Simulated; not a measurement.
All-electron atom: No I in [Rn] 5f14 7s2 (the NIST ground configuration). Calculated with a radial shooting solver on a logarithmic mesh with Libxc functionals: scalar-relativistic Kohn-Sham, LB94 model potential, spin-polarised, spherical densities, finite nucleus; Fermi nuclear charge, rms radius 5.9 fm (estimated from 0.836 A^(1/3) + 0.57 fm).

Normalised radial functions P(r) = r R(r), r in bohr:

r              6p       5f       7s
0.001096   0.0039   0.0000   0.0314
0.001757   0.0080   0.0000   0.0393
0.002839   0.0166   0.0000   0.0460
0.004588   0.0336   0.0000   0.0472
0.007415   0.0649   0.0001   0.0358
0.01189    0.1132   0.0005   0.0049
0.01921    0.1668   0.0027  -0.0425
0.03105    0.1655   0.0129  -0.0694
0.05018    0.0143   0.0545  -0.0130
0.08044   -0.2171   0.1794   0.0893
0.13      -0.1097   0.4246   0.0222
0.2101     0.3193   0.5563  -0.1331
0.3395    -0.0381   0.0788   0.0879
0.5487    -0.4652  -0.7958   0.1033
0.8797     0.4258  -1.0381  -0.2771
1.422      0.9365  -0.6313  -0.0115
2.297      0.4692  -0.2375   0.5370
3.713      0.0784  -0.0548   0.5377
5.952      0.0035  -0.0069   0.2135
9.619      0.0000  -0.0003   0.0257

6p: eigenvalue -31.363 eV, 4 radial nodes at r = 0.0516, 0.146, 0.332, 0.733 bohr, <r> = 1.55 bohr, 90 % of the charge inside 2.26 bohr. 5f: eigenvalue -11.619 eV, 1 radial node at r = 0.355 bohr, <r> = 1.05 bohr, 90 % of the charge inside 1.69 bohr. 7s: eigenvalue -7.777 eV, 6 radial nodes at r = 0.0126, 0.0531, 0.137, 0.298, 0.619, 1.43 bohr, <r> = 3.45 bohr, 90 % of the charge inside 5.12 bohr.

Run time: the calculation behind this took 4.2 s of wall time on one thread (processor not recorded).
